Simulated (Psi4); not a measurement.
palladium atom (Pd), singlet (core potentials on Pd).

Psi4 was given this input:
```
memory 2 GB

molecule mol {
0 1
Pd    0.000000    0.000000    0.000000
}

set {
  basis def2-sv(p)
  reference rks
}

energy('b3lyp')
print_variables()
```

Problem. What does this run give for the total energy and number of basis functions?

Solution. 
```json
{
  "total_energy": "-127.8835 Eh",
  "number_of_basis_functions": "24"
}
```
